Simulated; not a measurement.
The mean radii <r> (bohr) of the occupied orbitals of an atom or ion are listed with their occupations. All-electron calculation, Dirac Kohn-Sham, PBE, spin-unpolarised, spherical densities, finite nucleus; Fermi nuclear charge, rms radius of each element as measured or else 0.836 A^(1/3) + 0.57 fm. Program: a radial shooting solver on a logarithmic mesh with Libxc functionals.

orbital  occ.      <r>
1s1/2       2  0.01434
2s1/2       2  0.05946
2p1/2       2  0.04833
2p3/2       4  0.05815
3s1/2       2   0.1547
3p1/2       2   0.1455
3p3/2       4   0.1632
3d3/2       4   0.1410
3d5/2       6   0.1463
4s1/2       2   0.3376
4p1/2       2   0.3365
4p3/2       4   0.3724
4d3/2       4   0.3710
4d5/2       6   0.3819
4f5/2       6   0.3761
4f7/2       8   0.3817
5s1/2       2   0.7152
5p1/2       2   0.7480
5p3/2       4   0.8280
5d3/2       4   0.9449
5d5/2       6   0.9744
6s1/2       2    1.600
6p1/2       2    1.798
6p3/2       4    2.026
7s1/2       2    3.943

Name the element and its charge. Open shells, if any, fill j = l - 1/2 first.

Answer. Z = 89, actinium, charge +1: Ac+ in [Rn] 7s2. The 1s radius gives Z: for a bare nucleus <r> = (2 gamma + 1)/(2Z) with gamma = sqrt(1 - (Z/c)^2), 0.01416 bohr for Z = 89, and screening makes it slightly larger (0.01434 here). The occupations add up to 88, and the charge is Z minus that.

The run behind this took 0.18 s of wall time on one thread (processor not recorded).
